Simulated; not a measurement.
Values are calculated unless marked as measured or tabulated.
Po70+, configuration [Ne] 3s2 3p2 (the NIST ground configuration). Level of theory: scalar-relativistic Kohn-Sham, LDA (Slater exchange, Perdew-Wang correlation), spin-polarised, spherical densities, finite nucleus; open shells are filled with parallel spins first (spin-orbit coupling, left out, can overturn this in heavy ions); Fermi nuclear charge, rms radius 5.5628 fm (a radial shooting solver on a logarithmic mesh with Libxc functionals).

Radial electron density D(r) = 4 pi r^2 rho(r):

```
   r/bohr * D(r) (the largest magnitude, 139, reaches the edge; | marks zero)
0.0008225 |   *
 0.001021 |     *
 0.001267 |       *
 0.001572 |         *
 0.001936 |            *
 0.002403 |                *
 0.002982 |                     *
 0.003701 |                          *
 0.004593 |                                *
 0.005656 |                                     *
 0.007019 |                                          *
 0.008711 |                                             *
  0.01081 |                                             *
  0.01342 |                                           *
  0.01652 |                                        *
   0.0205 |                                     *
  0.02545 |                                       *
  0.03158 |                                             *
  0.03889 |                                                    *
  0.04826 |                                                      *
   0.0599 |                                               *
  0.07434 |                                *
  0.09226 |                    *
   0.1136 |               *
    0.141 |              *
    0.175 |          *
   0.2172 |     *
   0.2695 | *
   0.3318 *
   0.4118 *
   0.5111 *
```

D(r) has 2 maxima, at r = 0.00990, 0.0460 bohr, and minima at 0.0212 bohr, inside which lie 1.95 electrons.

Time and hardware: the run behind this needed 0.12 s on one thread (processor not recorded).
